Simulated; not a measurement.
`COC(=O)C(F)(F)F`, charge 0, multiplicity 1.

**Question.** Give a relaxed structure at PBE0-D4/def2-TZVP. (Best estimate.)

**Answer.** The calculation gave: 
```xyz
11

C    -0.883   -0.417   -1.609
O    -0.640    0.192   -0.338
C     0.491   -0.153    0.246
O     1.316   -0.907   -0.172
C     0.618    0.576    1.602
F    -0.396    0.246    2.404
F     1.750    0.247    2.198
F     0.597    1.897    1.427
H    -1.839   -0.025   -1.945
H    -0.925   -1.501   -1.503
H    -0.090   -0.155   -2.309
```
Point group Cs.
This is one stationary point; other conformers may exist.

Wall time of a run on this molecule: PBE0-D4/def2-TZVP vibrational analysis, 95 s. It ran on one NVIDIA H100 GPU, with 2 threads of AMD EPYC 7R13. Shared host and GPU; development build.
